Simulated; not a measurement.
Coulomb parameter of the 5d shell of the gold ion Au+ in the model configuration [Xe] 4f14 5d9 6s1, as a second difference U = [E(n + 0.5) + E(n - 0.5) - 2 E(n)] / (0.5)^2 with all orbitals relaxed. "Bare": the charge of the atom changes with n. "Screened": the 6s shell takes up the change at fixed total charge, which measures U(5d,5d) + U(6s,6s) - 2 U(5d,6s). All-electron calculation, scalar-relativistic Kohn-Sham, PBE, spin-unpolarised, spherical densities, point nucleus. Program: a radial shooting solver on a logarithmic mesh with Libxc functionals. Estimate both.

Answer. U(bare) = 11.634 eV, U(screened by 6s) = 1.262 eV, against the Slater integral F0(5d,5d) = 16.152 eV with frozen orbitals.

Run times: 5 timed runs behind this needed 0.13 to 0.17 s of wall time each (median 0.13 s), on one thread (processor not recorded).
